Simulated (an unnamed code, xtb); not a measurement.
## C5H10FN: which of two isomers lies lower

Structure I: `FC[C@@H]1CCNC1`, a singlet. Structure II: `N[C@@H]1CCC[C@H]1F`, a singlet. Both are isolated molecules in the gas phase, relaxed with r2SCAN-D4/def2-SVP; each stands in its lowest conformer found.

Q: Which of the two would you expect CCSD(T)/def2-SVP + ΔMP2/def2-TZVPP electronic energies to favour?

A: Structure II; the calculation gives E(II) − E(I) = −41.5 kJ/mol.

The same difference at several levels:

| level | geometry | E(II) − E(I) (kJ/mol) | departure from the last row (kJ/mol) | job, with rough time for the two |
| --- | --- | --- | --- | --- |
| r2SCAN-D4/def2-SVP | r2SCAN-D4/def2-SVP | −41.0 | +0.4 | optimisation, 64 s |
| HF/def2-SVP | r2SCAN-D4/def2-SVP | −34.6 | +6.9 | part of the CCSD(T) run |
| MP2/def2-SVP | r2SCAN-D4/def2-SVP | −44.8 | −3.3 | part of the CCSD(T) run |
| CCSD(T)/def2-SVP | r2SCAN-D4/def2-SVP | −42.2 | −0.7 | single point |
| CCSD(T)/def2-SVP + ΔMP2/def2-TZVPP | r2SCAN-D4/def2-SVP | −41.5 |  | single point, 1.7 min |

As drawn, II has 1 C–C, 1 N–H in place of 1 C–N, 1 C–H.

The levels shown agree on the order. The largest departure from CCSD(T)/def2-SVP + ΔMP2/def2-TZVPP is that of HF/def2-SVP, 6.9 kJ/mol. Levels run at GFN2-xTB geometries aren't shown. The last row adds to CCSD(T) the change of the MP2 difference between the two basis sets, here +0.7 kJ/mol.

With thermal terms from frequencies at re-optimised GFN2-xTB minima (ideal gas, soft modes damped towards free rotors, one conformer each, 298.15 K, 1 atm): on the last row, ΔE + ΔZPE = −40.6, ΔH = −40.7, ΔG = −39.2 kJ/mol.

The correlated steps freeze 7 core orbitals. Programs: unnamed code, xtb 6.7.1; the last row on 4 threads of Arm Neoverse V1 on a shared host.
